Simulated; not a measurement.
Correlation energies from several functionals, in hartree. Species: Rb+ [Kr]; Ga2+ [Ar] 3d10 4s1; Fe3+ [Ar] 3d5. Method: non-relativistic Kohn-Sham, exchange-only LDA, spin-polarised, spherical densities, point nucleus; computed with a radial shooting solver on a logarithmic mesh with Libxc functionals. Every spin shell is full or empty, so the densities are truly spherical. Functionals are evaluated on that one density, not self-consistently.

| functional | Rb+ | Ga2+ | Fe3+ |
|---|---|---|---|
| PW92 | -3.3246 | -2.6601 | -2.0214 |
| VWN5 | -3.3396 | -2.6730 | -2.0316 |
| PZ | -3.3227 | -2.6553 | -2.0094 |
| PW91 | -1.9408 | -1.5235 | -1.1209 |
| AM05 | -3.0742 | -2.4534 | -1.8564 |
| revTPSS | -1.8189 | -1.4231 | -1.0451 |
| SCAN | -1.7832 | -1.4121 | -1.0183 |
| r2SCAN | -1.7982 | -1.4206 | -1.0257 |
| B95 | -2.1555 | -1.6864 | -1.2245 |
| Tao-Mo | -1.7107 | -1.3372 | -0.96722 |

Run times: 3 timed runs behind this took 0.12 to 0.14 s of wall time each, on one thread (processor not recorded).
